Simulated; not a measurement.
Results of a calculation; reference values are marked as such.
Ionisation ladder of copper, from Cu I to Cu XXII. Each ion is in the ground configuration listed by NIST, and IE = E(next ion) - E(this ion). Level of theory: scalar-relativistic Kohn-Sham, BLYP, spin-polarised, spherical densities, finite nucleus; open shells are filled with parallel spins first; Fermi nuclear charge, rms radius 3.8823 fm (a radial shooting solver on a logarithmic mesh with Libxc functionals).

[
 {"species": "Cu I", "configuration": "[Ar] 3d10 4s1", "E (hartree)": "-1655.20790", "IE, Delta-SCF (eV)": "8.443", "-e(HOMO) (eV)": "4.879", "HOMO": "3d down", "IE, NIST (eV)": "7.726", "kind": "exp.", "error (eV)": "+0.716"},
 {"species": "Cu II", "configuration": "[Ar] 3d10", "E (hartree)": "-1654.89763", "IE, Delta-SCF (eV)": "21.121", "-e(HOMO) (eV)": "13.721", "HOMO": "3d", "IE, NIST (eV)": "20.292", "kind": "exp.", "error (eV)": "+0.828"},
 {"species": "Cu III", "configuration": "[Ar] 3d9", "E (hartree)": "-1654.12145", "IE, Delta-SCF (eV)": "38.141", "-e(HOMO) (eV)": "29.112", "HOMO": "3d down", "IE, NIST (eV)": "36.84", "kind": "exp.", "error (eV)": "+1.300"},
 {"species": "Cu IV", "configuration": "[Ar] 3d8", "E (hartree)": "-1652.71980", "IE, Delta-SCF (eV)": "57.986", "-e(HOMO) (eV)": "47.641", "HOMO": "3d down", "IE, NIST (eV)": "57.38", "kind": "semi-emp.", "error (eV)": "+0.606"},
 {"species": "Cu V", "configuration": "[Ar] 3d7", "E (hartree)": "-1650.58885", "IE, Delta-SCF (eV)": "80.196", "-e(HOMO) (eV)": "68.732", "HOMO": "3d down", "IE, NIST (eV)": "80", "kind": "semi-emp.", "error (eV)": "+0.396"},
 {"species": "Cu VI", "configuration": "[Ar] 3d6", "E (hartree)": "-1647.64172", "IE, Delta-SCF (eV)": "104.46", "-e(HOMO) (eV)": "92.015", "HOMO": "3d down", "IE, NIST (eV)": "103", "kind": "semi-emp.", "error (eV)": "+1.5"},
 {"species": "Cu VII", "configuration": "[Ar] 3d5", "E (hartree)": "-1643.80279", "IE, Delta-SCF (eV)": "138.77", "-e(HOMO) (eV)": "124.73", "HOMO": "3d up", "IE, NIST (eV)": "139", "kind": "semi-emp.", "error (eV)": "-0.2"},
 {"species": "Cu VIII", "configuration": "[Ar] 3d4", "E (hartree)": "-1638.70322", "IE, Delta-SCF (eV)": "168.03", "-e(HOMO) (eV)": "153.12", "HOMO": "3d up", "IE, NIST (eV)": "166", "kind": "theory", "error (eV)": "+2.0"},
 {"species": "Cu IX", "configuration": "[Ar] 3d3", "E (hartree)": "-1632.52821", "IE, Delta-SCF (eV)": "198.96", "-e(HOMO) (eV)": "183.25", "HOMO": "3d up", "IE, NIST (eV)": "198", "kind": "theory", "error (eV)": "+1.0"},
 {"species": "Cu X", "configuration": "[Ar] 3d2", "E (hartree)": "-1625.21638", "IE, Delta-SCF (eV)": "231.46", "-e(HOMO) (eV)": "214.98", "HOMO": "3d up", "IE, NIST (eV)": "232.2", "kind": "semi-emp.", "error (eV)": "-0.7"},
 {"species": "Cu XI", "configuration": "[Ar] 3d1", "E (hartree)": "-1616.71051", "IE, Delta-SCF (eV)": "265.39", "-e(HOMO) (eV)": "248.22", "HOMO": "3d up", "IE, NIST (eV)": "265.3", "kind": "exp.", "error (eV)": "+0.1"},
 {"species": "Cu XII", "configuration": "[Ar]", "E (hartree)": "-1606.95766", "IE, Delta-SCF (eV)": "368.05", "-e(HOMO) (eV)": "351.40", "HOMO": "3p", "IE, NIST (eV)": "367", "kind": "semi-emp.", "error (eV)": "+1.0"},
 {"species": "Cu XIII", "configuration": "[Ne] 3s2 3p5", "E (hartree)": "-1593.43219", "IE, Delta-SCF (eV)": "401.72", "-e(HOMO) (eV)": "384.90", "HOMO": "3p down", "IE, NIST (eV)": "401.0", "kind": "semi-emp.", "error (eV)": "+0.7"},
 {"species": "Cu XIV", "configuration": "[Ne] 3s2 3p4", "E (hartree)": "-1578.66927", "IE, Delta-SCF (eV)": "435.59", "-e(HOMO) (eV)": "418.71", "HOMO": "3p down", "IE, NIST (eV)": "436", "kind": "semi-emp.", "error (eV)": "-0.4"},
 {"species": "Cu XV", "configuration": "[Ne] 3s2 3p3", "E (hartree)": "-1562.66179", "IE, Delta-SCF (eV)": "481.13", "-e(HOMO) (eV)": "462.97", "HOMO": "3p up", "IE, NIST (eV)": "483", "kind": "semi-emp.", "error (eV)": "-2.0"},
 {"species": "Cu XVI", "configuration": "[Ne] 3s2 3p2", "E (hartree)": "-1544.98073", "IE, Delta-SCF (eV)": "517.77", "-e(HOMO) (eV)": "499.48", "HOMO": "3p up", "IE, NIST (eV)": "519", "kind": "semi-emp.", "error (eV)": "-0.9"},
 {"species": "Cu XVII", "configuration": "[Ne] 3s2 3p1", "E (hartree)": "-1525.95310", "IE, Delta-SCF (eV)": "554.29", "-e(HOMO) (eV)": "536.18", "HOMO": "3p up", "IE, NIST (eV)": "553", "kind": "semi-emp.", "error (eV)": "+1.5"},
 {"species": "Cu XVIII", "configuration": "[Ne] 3s2", "E (hartree)": "-1505.58315", "IE, Delta-SCF (eV)": "632.14", "-e(HOMO) (eV)": "615.56", "HOMO": "3s", "IE, NIST (eV)": "633", "kind": "semi-emp.", "error (eV)": "-0.4"},
 {"species": "Cu XIX", "configuration": "[Ne] 3s1", "E (hartree)": "-1482.35237", "IE, Delta-SCF (eV)": "673.67", "-e(HOMO) (eV)": "656.33", "HOMO": "3s up", "IE, NIST (eV)": "670.61", "kind": "semi-emp.", "error (eV)": "+3.1"},
 {"species": "Cu XX", "configuration": "[Ne]", "E (hartree)": "-1457.59541", "IE, Delta-SCF (eV)": "1697.1", "-e(HOMO) (eV)": "1643.7", "HOMO": "2p", "IE, NIST (eV)": "1691", "kind": "semi-emp.", "error (eV)": "+6.6"},
 {"species": "Cu XXI", "configuration": "[He] 2s2 2p5", "E (hartree)": "-1395.22861", "IE, Delta-SCF (eV)": "1805.0", "-e(HOMO) (eV)": "1751.2", "HOMO": "2p down", "IE, NIST (eV)": "1800", "kind": "semi-emp.", "error (eV)": "+5.0"},
 {"species": "Cu XXII", "configuration": "[He] 2s2 2p4", "E (hartree)": "-1328.89721", "IE, Delta-SCF (eV)": "1912.6", "-e(HOMO) (eV)": "1859.2", "HOMO": "2p down", "IE, NIST (eV)": "1918", "kind": "semi-emp.", "error (eV)": "-5.4"}
]

Reference values: NIST Atomic Spectra Database (exp. = measured, semi-emp. = semi-empirical, theory = theoretical value adopted there). Errors are taken from the NIST values before rounding. The ionisation energy per charge of the ion left behind rises most, in proportion, at Cu XX ([Ne]), from 35.456 to 84.854 eV. Against the entries that are not theoretical the mean signed error is +1.0 % and the largest +9.3 %. Open shells are spherical and high-spin; term and fine-structure splittings are not resolved.

Time and hardware: 23 timed runs behind this needed 0.09 to 0.26 s of wall time each (median 0.14 s), on one thread (processor not recorded).
